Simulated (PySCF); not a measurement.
Cost against size for one kind of job: GIAO PBE0/pcSseg-1 NMR shielding, non-relativistic, gas phase in PySCF 2.14.0, density-fitted response routines; work: shieldings, charges and field gradients. Hardware: an Arm Neoverse N1 with one thread, shared host. Other jobs ran on the host; a repeat could differ by tens of per cent or more. Peak memory is the resident size of the whole Python process, interpreter and libraries included.

```csv
species (SMILES),atoms,electrons,basis functions,SCF cycles,wall time,peak memory
C#CC[C@@H](C)[O][AlH2],16,60,171,14,44 s,0.86 GiB
CNC[Si@H](N)C#N,16,62,171,14,42 s,0.76 GiB
CC(C)OB(O)C#N,16,60,176,15,47 s,0.79 GiB
C=C(C(=O)O)S(C)(=O)=O,15,78,190,15,49 s,0.84 GiB
C=C[C@@H](C=O)[SiH2][AsH2],16,88,195,13,67 s,0.81 GiB
C=CC(=C)/C=N/[SiH2]P,18,76,200,14,64 s,0.89 GiB
C[N+](C)(C)[AlH2-][CH2]N,22,66,201,13,65 s,0.94 GiB
C=C(C)/C=C(/Cl)BBr,15,94,202,12,?,?
CC#CC[Si@@H](S)C(F)F,17,86,207,14,69 s,0.94 GiB
C=C(C)[C@@H](Cl)[Ge]([F])([F])[F],15,106,214,13,83 s,1.1 GiB
C[NH][GaH2-][S@@+](C)/C=C/C#N,20,102,239,13,2.2 min,1.1 GiB
```

Problem. Estimate the withheld figures.

Solution. `C=C(C)/C=C(/Cl)BBr`: 65 s, 0.88 GiB.

Problem. Which species took longest, and how many times the shortest run?

Solution. `C[NH][GaH2-][S@@+](C)/C=C/C#N`, at 2.2 min: about 3.1 times the shortest (42 s).
